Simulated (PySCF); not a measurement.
Compound: C₆H₁₀NO (doublet state).
Atom-mapped SMILES: `[CH2:1][N:2]([CH2:3][CH3:4])[C:5](=[O:6])[CH:7]=[CH2:8]` (hydrogens: H9, H10 on C1; H11, H12 on C3; H13, H14, H15 on C4; H16 on C7; H17, H18 on C8)

Geometry (GFN2-xTB, Å), atoms numbered from 1 in this order:
```xyz
18
C6H10NO angstrom
C      0.3836   -1.6092   -0.6107
N     -0.1309   -0.5857    0.0865
C     -1.5557   -0.6095    0.3799
C     -2.3635   -0.0177   -0.7711
C      0.5530    0.5701    0.4604
O     -0.0802    1.5359    0.8795
C      2.0147    0.5364    0.3775
C      2.7327    1.6553    0.4366
H     -0.2293   -2.4694   -0.7931
H      1.3755   -1.5648   -1.0077
H     -1.8530   -1.6437    0.5661
H     -1.7162   -0.0123    1.2800
H     -2.1705   -0.5611   -1.6940
H     -3.4245   -0.0735   -0.5435
H     -2.0889    1.0245   -0.9100
H      2.4950   -0.4288    0.3221
H      2.2408    2.6111    0.5002
H      3.8087    1.6488    0.4230
```

The hyperfine couplings belong to this conformer and change with its torsions.

Computed, not measured: PySCF, UKS B3LYP, pcH-1 on C H N O, non-relativistic, mean-field spin-orbit, GIAO. One conformer (not necessarily the lowest) at the GFN2-xTB geometry, without solvent, vibrations or thermal averaging. A GFN2-xTB geometry isn't a minimum of the functional, and hyperfine couplings can be far from their values at a DFT geometry. The frame is twisted about the C5–C7 bond at this geometry (dihedral O6–C5–C7–C8 = -17°); couplings at other torsion angles weren't computed. Stability of the SCF solution: not tested.

(1) Break the g tensor into its mass correction, gauge correction and orbital-Zeeman/spin–orbit terms.

(2) At 9.517 GHz, how far is the centre of the isotropic spectrum from where a free electron (g = 2.002319) resonates?

(3) Average each term over the three axes. Which is largest in size?

(4) In a frozen sample, at which fields do the three g values resonate at 9.5, 34, 94 and 263 GHz (hyperfine left aside), and which band first spreads them over more than twice a line width of 0.3 mT?

Results:

(1) 
| Δg (ppm) | 1 | 2 | 3 |
| --- | --- | --- | --- |
| relativistic mass correction | -180 | -180 | -180 |
| gauge correction | 1 | 48 | 38 |
| orbital Zeeman/spin–orbit | 3 | 1250 | 1871 |
| total | -176 | 1118 | 1728 |

So g = 2.00214, 2.00344, 2.00405 and g_iso = 2.00321; the tensor is rhombic: the two nearest values differ by 32 % of g3 − g1. Axes: g3 points within 8° of the C1–H9 bond.

(2) B = hν/(g μB) with μB/h = 13.99624 MHz/mT gives 339.59 mT for the free electron and 339.44 mT at g_iso, 0.15 mT lower.

(3) The orbital-Zeeman/spin–orbit term 1041, the mass correction -180 and the gauge correction 29 ppm, for a total of 890 ppm. The orbital-Zeeman/spin–orbit term is the largest in size. The mass correction is the same along every axis, so the anisotropy comes from the other two: their spans along these axes are 48 (gauge) and 1867 ppm (orbital Zeeman/spin–orbit).

(4) 
```tsv
band	GHz	B(g3) mT	B(g2) mT	B(g1) mT	spread mT
X	9.5	338.69	338.79	339.01	0.32
Q	34.0	1212.16	1212.53	1213.31	1.15
W	94.0	3351.26	3352.28	3354.45	3.19
J	263.0	9376.40	9379.26	9385.32	8.92
```

The spread grows in proportion to the frequency. Q band is the first where it exceeds 0.6 mT.

The largest Mulliken spin populations are on C1 (+0.81) and O6 (+0.15). The angles at C1 add up to 360.0°, so it is planar; its axial dipolar tensor and the negative couplings of its protons fit spin in a p orbital normal to that plane.

The HOMO–LUMO gaps are 3.23 eV among the α and 5.20 eV among the β orbitals.

Hardware: one thread of an Arm Neoverse V2, no GPU, shared host with 96 logical CPUs at a one-minute load of 63. Cost: 1.7 min of wall time (with the writing of density and orbital grids), 0.97 GiB resident at most.
